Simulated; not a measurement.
All-electron atom: Cm- in [Rn] 5f7 6d2 7s2.

Method: scalar-relativistic Kohn-Sham, PBEsol, spin-polarised, spherical densities, point nucleus; open shells are filled with parallel spins first (spin-orbit coupling, left out, can overturn this in heavy ions); hard spherical wall at 3.5 bohr; computed with a radial shooting solver on a logarithmic mesh with Libxc functionals.

Energy parts (eV):
total: -849427.23
kinetic: 1020775.60
electron-nucleus: -2172880.15
Hartree: 316402.41
exchange-correlation: -13725.08

Orbitals (lengths in bohr, moments of r in powers of bohr; r(90%) holds 90 % of the orbital's charge):
orbital	occ.	eigenvalue (eV)	<r>	r(90%)	<r^2>	<r^4>
1s up	1	-128916.2	0.01278	0.0238	0.0002309	1.548e-07
1s down	1	-128916.3	0.01278	0.0238	0.0002309	1.548e-07
2s up	1	-24484.24	0.05364	0.0840	0.003432	0.00002076
2s down	1	-24484.16	0.05364	0.0840	0.003432	0.00002076
2p up	3	-19993.22	0.05066	0.0830	0.003150	0.00001986
2p down	3	-19993.14	0.05066	0.0830	0.003149	0.00001986
3s up	1	-6248.367	0.1386	0.204	0.02201	0.0007314
3s down	1	-6247.569	0.1386	0.204	0.02201	0.0007313
3p up	3	-5015.633	0.1439	0.215	0.02405	0.0009052
3p down	3	-5014.794	0.1439	0.215	0.02405	0.0009050
3d up	5	-4021.897	0.1312	0.203	0.02010	0.0007029
3d down	5	-4021.213	0.1312	0.203	0.02010	0.0007027
4s up	1	-1613.688	0.2987	0.427	0.1006	0.01446
4s down	1	-1613.117	0.2987	0.427	0.1007	0.01446
4p up	3	-1212.089	0.3239	0.467	0.1191	0.02060
4p down	3	-1211.591	0.3239	0.467	0.1190	0.02059
4d up	5	-834.3747	0.3352	0.495	0.1292	0.02556
4d down	5	-833.8199	0.3352	0.495	0.1291	0.02551
4f up	7	-442.8526	0.3277	0.505	0.1251	0.02749
4f down	7	-442.0313	0.3275	0.505	0.1250	0.02737
5s up	1	-348.0784	0.6136	0.865	0.4207	0.2474
5s down	1	-345.4539	0.6121	0.863	0.4187	0.2450
5p up	3	-221.6205	0.6938	0.986	0.5401	0.4154
5p down	3	-218.2794	0.6917	0.983	0.5369	0.4106
5d up	5	-95.7018	0.8078	1.17	0.7410	0.8291
5d down	5	-91.7190	0.8049	1.17	0.7362	0.8200
5f up	7	17.2353	1.226	1.98	1.793	5.748
5f down	0	21.4738	1.243	2.02	1.852	6.181
6s up	1	-32.6069	1.361	1.94	2.068	6.092
6s down	1	-28.3776	1.370	1.96	2.097	6.286
6p up	3	-3.3597	1.667	2.38	3.073	12.89
6p down	3	0.2452	1.685	2.40	3.141	13.44
6d up	2	24.0564	2.033	2.74	4.463	24.80
6d down	0	26.8801	2.052	2.76	4.542	25.56
6f up	0	53.9018	2.146	2.93	5.190	34.78
6f down	0	56.3703	2.140	2.94	5.186	34.97
7s up	1	30.0325	2.214	2.92	5.366	35.56
7s down	1	32.5059	2.219	2.93	5.394	35.96
7p up	0	48.0208	2.177	2.99	5.334	37.29
7p down	0	50.5708	2.172	2.99	5.322	37.32
7d up	0	76.7465	2.079	3.03	5.001	35.48
7d down	0	79.4294	2.073	3.03	4.974	35.27

The highest occupied level is 7s down at 32.506 eV. The configuration is held as typed, so some empty levels lie below it. The pressure on the wall is 667 GPa. Spin moment in Bohr magnetons: 9. The density falls to 0.001 e/bohr^3 at r = 3.36 bohr. Summed over all electrons, <r^2> = 70.88 bohr^2, which gives a Langevin (diamagnetic) susceptibility term of -56.1 x 10^-6 cm^3/mol.

Time and hardware: the run behind this took 0.34 s of wall time on one thread (processor not recorded).
